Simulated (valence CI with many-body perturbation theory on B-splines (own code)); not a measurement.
E1 transitions of Hs95+

Computed by configuration interaction combined with many-body perturbation theory (CI+MBPT): three valence electrons over a frozen Dirac-Fock core [Ne], radial functions for each j: 11 s, 11 p, 10 d, 8 f, 5 g, 2 h, with the one-electron correlation potential Σ1 (screened to all orders), the two-electron term Σ2, the three-electron term Σ3, Breit, model QED; selected single and double excitations, second order for the rest, scaled by the run's own slope (own B-spline code, finite nucleus).

The last digits are not significant, and no measured levels were compared; by estimate large intervals hold to a few tenths of a per cent, small ones and those within an open d or f shell to about a per cent.

Lines 201 to 250 of 571 in falling wavelength, among levels below 740.25 Ry, chosen from the strongest by gf and those to the six lowest levels. Wavelengths and rates use the calculated energies. Electric multipoles are in the length gauge with retardation, E1 and E2 with the static RPA response of the core. Weak lines are less certain than strong ones. Lines between different terms over intervals too small for the method are left out, as are lines whose strength nearly cancels.

Levels are named by their leading jj configuration (3d3/2^4 stands for four electrons in 3d with j = 3/2), which in mixed levels can hold well under half, so a name can repeat and another be missing. Letters in brackets count levels of one name in rising energy.

| λ vac (nm) | Upper | Lower | A (s⁻¹) | log gf | Branch % |
| --- | --- | --- | --- | --- | --- |
| 0.4515 | (3p3/2 3d3/2 3d5/2) J=7/2 [b] | (3s 3d3/2 3d5/2) J=7/2 [c] | 4.27e+13 | 0.02 | 27.0 |
| 0.4513 | (3p1/2 3p3/2 3d5/2) J=3/2 [a] | (3s 3p1/2 3d5/2) J=3/2 | 3.19e+13 | -0.41 | 61.2 |
| 0.4511 | (3p1/2 3p3/2 3d3/2) J=5/2 [b] | (3s 3p1/2 3d3/2) J=3/2 [b] | 4.16e+13 | -0.12 | 34.0 |
| 0.4507 | (3s 3p3/2 3d3/2) J=5/2 [a] | (3s 3p1/2 3p3/2) J=3/2 [b] | 1.69e+13 | -0.51 | 49.1 |
| 0.4507 | (3p1/2 3p3/2 3d5/2) J=7/2 | (3s 3p1/2 3d5/2) J=7/2 | 7.56e+12 | -0.73 | 11.8 |
| 0.4506 | (3p3/2 3d5/2^2) J=5/2 [a] | (3s 3d5/2^2) J=5/2 | 3.47e+13 | -0.20 | 37.1 |
| 0.4505 | (3p3/2 3d3/2 3d5/2) J=5/2 [c] | (3s 3d3/2 3d5/2) J=3/2 [b] | 2.46e+13 | -0.35 | 15.0 |
| 0.4502 | (3p1/2 3p3/2 3d5/2) J=5/2 [a] | (3s 3p1/2 3d5/2) J=5/2 [b] | 1.97e+13 | -0.45 | 63.7 |
| 0.4502 | (3p3/2 3d5/2^2) J=7/2 [a] | (3s 3d5/2^2) J=5/2 | 6.54e+13 | 0.20 | 71.5 |
| 0.4499 | (3p1/2 3d3/2^2) J=5/2 | (3p1/2^2 3d3/2) J=3/2 | 2.22e+13 | -0.39 | 98.6 |
| 0.4499 | (3p1/2 3p3/2 3d5/2) J=9/2 | (3s 3p1/2 3d5/2) J=7/2 | 2.32e+13 | -0.15 | 97.9 |
| 0.4498 | (3p3/2^2 3d3/2) J=5/2 | (3s 3p3/2 3d3/2) J=3/2 [b] | 1.01e+14 | 0.27 | 40.2 |
| 0.4498 | (3p3/2 3d5/2^2) J=11/2 | (3s 3d5/2^2) J=9/2 | 8.65e+13 | 0.50 | 98.3 |
| 0.4496 | (3d3/2^2 3d5/2) J=5/2 [a] | (3p1/2 3d3/2 3d5/2) J=3/2 [b] | 8.80e+12 | -0.80 | 6.1 |
| 0.4495 | (3p3/2 3d3/2 3d5/2) J=7/2 [b] | (3s 3d3/2 3d5/2) J=9/2 | 1.56e+13 | -0.42 | 9.9 |
| 0.4495 | (3p1/2 3p3/2 3d3/2) J=5/2 [a] | (3s 3p1/2 3d3/2) J=5/2 | 1.11e+13 | -0.70 | 25.9 |
| 0.4493 | (3p3/2^2 3d3/2) J=3/2 [b] | (3s 3p3/2 3d3/2) J=1/2 [b] | 1.03e+14 | 0.10 | 41.4 |
| 0.4493 | (3p3/2 3d3/2 3d5/2) J=3/2 [b] | (3s 3d3/2 3d5/2) J=3/2 [b] | 2.57e+13 | -0.51 | 15.3 |
| 0.4490 | (3p3/2 3d5/2^2) J=3/2 [a] | (3s 3d5/2^2) J=1/2 | 4.66e+13 | -0.25 | 49.2 |
| 0.4490 | (3p3/2 3d5/2^2) J=1/2 | (3s 3d5/2^2) J=3/2 | 9.09e+13 | -0.26 | 93.9 |
| 0.4490 | (3p3/2 3d3/2 3d5/2) J=3/2 [c] | (3s 3d3/2 3d5/2) J=1/2 | 5.27e+13 | -0.20 | 32.1 |
| 0.4487 | (3p3/2^2 3d5/2) J=5/2 [a] | (3s 3p3/2 3d5/2) J=3/2 [b] | 7.47e+13 | 0.13 | 40.7 |
| 0.4487 | (3p3/2 3d3/2 3d5/2) J=7/2 [a] | (3s 3d3/2 3d5/2) J=5/2 [a] | 4.60e+13 | 0.05 | 28.5 |
| 0.4486 | (3p3/2 3d3/2^2) J=3/2 [b] | (3s 3d3/2^2) J=1/2 | 1.19e+14 | 0.16 | 51.2 |
| 0.4484 | (3p3/2 3d3/2 3d5/2) J=7/2 [c] | (3s 3d3/2 3d5/2) J=5/2 [b] | 3.30e+13 | -0.10 | 20.4 |
| 0.4482 | (3p3/2 3d3/2 3d5/2) J=5/2 [c] | (3s 3d3/2 3d5/2) J=5/2 [b] | 2.49e+13 | -0.35 | 15.2 |
| 0.4479 | (3d3/2^2 3d5/2) J=3/2 | (3p1/2 3d3/2 3d5/2) J=3/2 [b] | 4.63e+13 | -0.25 | 31.9 |
| 0.4478 | (3p3/2 3d3/2^2) J=5/2 | (3p1/2 3p3/2 3d3/2) J=3/2 [b] | 1.00e+14 | 0.26 | 43.7 |
| 0.4477 | (3p1/2 3p3/2^2) J=3/2 | (3s 3p1/2 3p3/2) J=3/2 [b] | 8.09e+12 | -1.01 | 10.4 |
| 0.4475 | (3s 3p3/2 3d3/2) J=3/2 [b] | (3s^2 3d3/2) J=3/2 | 3.29e+13 | -0.40 | 15.1 |
| 0.4475 | (3p3/2 3d3/2^2) J=1/2 | (3p1/2 3p3/2 3d3/2) J=3/2 [b] | 5.12e+13 | -0.51 | 21.8 |
| 0.4472 | (3p3/2 3d3/2 3d5/2) J=5/2 [b] | (3s 3d3/2 3d5/2) J=7/2 [b] | 8.08e+12 | -0.84 | 5.0 |
| 0.4472 | (3p3/2 3d3/2 3d5/2) J=9/2 [b] | (3s 3d3/2 3d5/2) J=7/2 [c] | 8.84e+13 | 0.42 | 56.3 |
| 0.4472 | (3s 3p3/2 3d3/2) J=5/2 [a] | (3s 3p1/2 3p3/2) J=5/2 | 2.08e+12 | -1.43 | 6.1 |
| 0.4471 | (3p3/2 3d3/2 3d5/2) J=5/2 [a] | (3s 3d3/2 3d5/2) J=3/2 [a] | 3.74e+13 | -0.17 | 22.9 |
| 0.4471 | (3p3/2^2 3d5/2) J=3/2 | (3s 3p3/2 3d5/2) J=5/2 [b] | 5.83e+13 | -0.16 | 30.8 |
| 0.4471 | (3p3/2 3d3/2 3d5/2) J=3/2 [a] | (3p1/2 3p3/2 3d5/2) J=3/2 [b] | 2.10e+13 | -0.60 | 12.7 |
| 0.4470 | (3p1/2 3p3/2 3d5/2) J=5/2 [b] | (3s 3p1/2 3d5/2) J=3/2 | 1.82e+13 | -0.49 | 26.0 |
| 0.4469 | (3p3/2 3d3/2 3d5/2) J=5/2 [b] | (3s 3d3/2 3d5/2) J=3/2 [a] | 3.33e+13 | -0.22 | 20.4 |
| 0.4469 | (3p3/2 3d3/2 3d5/2) J=1/2 [a] | (3s 3d3/2 3d5/2) J=3/2 [a] | 4.77e+13 | -0.54 | 28.6 |
| 0.4468 | (3p1/2 3p3/2 3d3/2) J=3/2 [a] | (3s 3p1/2 3d3/2) J=5/2 | 2.29e+13 | -0.56 | 30.1 |
| 0.4468 | (3p3/2 3d3/2 3d5/2) J=3/2 [c] | (3s 3d3/2 3d5/2) J=3/2 [b] | 5.02e+13 | -0.22 | 30.6 |
| 0.4468 | (3p3/2^2 3d3/2) J=3/2 [b] | (3s 3p3/2 3d3/2) J=5/2 [c] | 7.39e+13 | -0.05 | 29.6 |
| 0.4467 | (3p3/2^2 3d5/2) J=3/2 | (3s 3p3/2 3d5/2) J=3/2 [b] | 5.50e+13 | -0.18 | 29.1 |
| 0.4466 | (3d3/2^2 3d5/2) J=5/2 [a] | (3p1/2 3d3/2 3d5/2) J=5/2 [b] | 5.86e+13 | 0.02 | 40.8 |
| 0.4466 | (3p3/2 3d3/2 3d5/2) J=1/2 [b] | (3s 3d3/2 3d5/2) J=1/2 | 1.11e+14 | -0.18 | 67.3 |
| 0.4466 | (3p3/2^2 3d5/2) J=7/2 | (3s 3p3/2 3d5/2) J=7/2 [a] | 4.92e+13 | 0.07 | 26.9 |
| 0.4465 | (3p3/2^2 3d5/2) J=9/2 | (3s 3p3/2 3d5/2) J=7/2 [a] | 8.94e+12 | -0.57 | 5.0 |
| 0.4464 | (3d3/2^2 3d5/2) J=1/2 | (3p1/2 3d3/2 3d5/2) J=3/2 [b] | 5.68e+13 | -0.47 | 38.8 |
| 0.4464 | (3p3/2 3d3/2 3d5/2) J=9/2 [a] | (3s 3d3/2 3d5/2) J=7/2 [a] | 5.79e+13 | 0.24 | 36.9 |

Run time: the calculation behind this took 89 s on one thread of Arm Neoverse V1. The host was shared, so the time is rough.
